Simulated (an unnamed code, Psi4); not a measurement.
The unnamed code was given this input:
Unnamed-code input:
```yaml
crystal:
  periodic: [false, false, false]
  atoms:
    - {symbol: Ga, position_ang: [1.48602766, -0.02870464, 0.00277676]}
    - {symbol: Ga, position_ang: [-1.48602811, 0.02870452, -0.00252355]}
    - {symbol: N, position_ang: [0.02735221, 1.41668289, 0.00722239]}
    - {symbol: H, position_ang: [0.04076898, 2.03652069, -0.80235586]}
    - {symbol: H, position_ang: [0.03768029, 2.02679436, 0.82422060]}
    - {symbol: C, position_ang: [2.29678491, -0.04527347, 1.85729481]}
    - {symbol: H, position_ang: [2.90717867, -0.93629458, 2.02914745]}
    - {symbol: H, position_ang: [1.50838124, -0.03041697, 2.61620418]}
    - {symbol: H, position_ang: [2.94112821, 0.82134301, 2.03000868]}
    - {symbol: C, position_ang: [2.28608292, -0.04324711, -1.85631290]}
    - {symbol: H, position_ang: [2.89525504, -0.93410565, -2.03310112]}
    - {symbol: H, position_ang: [2.92920581, 0.82359563, -2.03223986]}
    - {symbol: H, position_ang: [1.49282297, -0.02755555, -2.61019969]}
    - {symbol: N, position_ang: [-0.02737561, -1.41668884, 0.00583406]}
    - {symbol: H, position_ang: [-0.03788947, -2.03578903, -0.80435127]}
    - {symbol: H, position_ang: [-0.04063103, -2.02754412, 0.82223400]}
    - {symbol: C, position_ang: [-2.30342741, 0.04358567, 1.84909087]}
    - {symbol: H, position_ang: [-2.94838423, -0.82318670, 2.01870474]}
    - {symbol: H, position_ang: [-2.91443469, 0.93445089, 2.01956597]}
    - {symbol: H, position_ang: [-1.51774898, 0.02803671, 2.61080744]}
    - {symbol: C, position_ang: [-2.27941464, 0.04494146, -1.86445493]}
    - {symbol: H, position_ang: [-2.92190140, -0.82173964, -2.04347534]}
    - {symbol: H, position_ang: [-1.48345757, 0.02993521, -2.61550753]}
    - {symbol: H, position_ang: [-2.88795063, 0.93596164, -2.04261408]}
basis:
  gaussian:
    orbitals: STO-3G
hamiltonian:
  xc: hf
accuracy: high
```

Convert this to an input for Psi4.

One answer among several that fit: 
```
memory 2 GB

molecule mol {
0 1
Ga    1.486028   -0.028705    0.002777
Ga   -1.486028    0.028705   -0.002524
N     0.027352    1.416683    0.007222
H     0.040769    2.036521   -0.802356
H     0.037680    2.026794    0.824221
C     2.296785   -0.045273    1.857295
H     2.907179   -0.936295    2.029147
H     1.508381   -0.030417    2.616204
H     2.941128    0.821343    2.030009
C     2.286083   -0.043247   -1.856313
H     2.895255   -0.934106   -2.033101
H     2.929206    0.823596   -2.032240
H     1.492823   -0.027556   -2.610200
N    -0.027376   -1.416689    0.005834
H    -0.037889   -2.035789   -0.804351
H    -0.040631   -2.027544    0.822234
C    -2.303427    0.043586    1.849091
H    -2.948384   -0.823187    2.018705
H    -2.914435    0.934451    2.019566
H    -1.517749    0.028037    2.610807
C    -2.279415    0.044941   -1.864455
H    -2.921901   -0.821740   -2.043475
H    -1.483458    0.029935   -2.615508
H    -2.887951    0.935962   -2.042614
}

set {
  basis sto-3g
  reference rhf
  scf_type pk
  puream true
  d_convergence 1e-8
}

energy('scf')
print_variables()
```

Both were run: the unnamed code gave -4068.375856 Eh and Psi4 -4068.375855 Eh, 0.000 mEh apart.
